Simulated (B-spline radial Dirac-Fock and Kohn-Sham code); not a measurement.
Compton profile of Rf⁴⁺

System: rutherfordium as Rf⁴⁺, configuration 1s2 2s2 2p6 3s2 3p6 3d10 4s2 4p6 4d10 4f14 5s2 5p6 5d10 5f14 6s2 6p6 (predicted ground configuration).

These are calculated numbers from an atomic code on a B-spline grid; the model is the impulse approximation on configuration-average Dirac-Fock orbitals. pz is in atomic units of momentum; subshell profiles are per electron, for a selection of subshells; open shells are spread over both j values by their weights.

```csv
pz,J total,J 4s1/2,J 4d5/2,J 6p1/2,J 6p3/2
0,9.043,0.0933,0.0501,0.287,0.345
0.2,9.006,0.0931,0.0501,0.287,0.345
0.3,8.957,0.0929,0.0501,0.286,0.344
0.4,8.884,0.0926,0.0501,0.285,0.340
0.5,8.784,0.0922,0.0501,0.282,0.334
0.6,8.657,0.0917,0.0501,0.277,0.323
0.8,8.322,0.0905,0.0501,0.260,0.289
1,7.909,0.0889,0.0501,0.233,0.241
1.2,7.464,0.0871,0.0501,0.198,0.186
1.4,7.034,0.0849,0.0501,0.159,0.133
1.6,6.648,0.0825,0.0501,0.122,0.0900
1.8,6.314,0.0799,0.0501,0.0892,0.0583
2,6.025,0.0770,0.0501,0.0631,0.0377
2.5,5.410,0.0692,0.0500,0.0266,0.0185
3,4.818,0.0608,0.0498,0.0170,0.0171
4,3.644,0.0442,0.0487,0.0155,0.0126
5,2.753,0.0300,0.0463,0.00984,0.00540
7,1.879,0.0140,0.0367,0.00224,0.00181
10,1.260,0.0102,0.0179,0.00163,0.00109
15,0.6558,0.00660,0.00339,0.000281,0.000206
20,0.3805,0.00195,0.00222,0.000194,0.000162
30,0.1574,0.000993,0.00138,5.27e-05,2.21e-05
40,0.07779,0.000528,0.000468,1.23e-05,1.44e-05
60,0.02627,5.36e-05,4.58e-05,9.50e-06,7.13e-06
100,0.006679,2.76e-05,1.06e-06,2.21e-06,< 1e-6
```

J(0) = 9.043. The 6p3/2 subshell gives the largest part, 15 %.

Mean momentum ⟨p⟩ by subshell (a.u.): 1s1/2 145, 2s1/2 51.2, 2p1/2 65.6, 2p3/2 47.8, 3s1/2 24.6, 3p1/2 29.2, 3p3/2 23.9, 3d3/2 28.7, 3d5/2 27.3, 4s1/2 13.2, 4p1/2 14.9, 4p3/2 12.8, 4d3/2 14.5, 4d5/2 13.9, 4f5/2 15.5, 4f7/2 15.2, 5s1/2 6.94, 5p1/2 7.51, 5p3/2 6.46, 5d3/2 6.70, 5d5/2 6.41, 5f5/2 5.63, 5f7/2 5.46, 6s1/2 2.98, 6p1/2 3.07, 6p3/2 2.47.
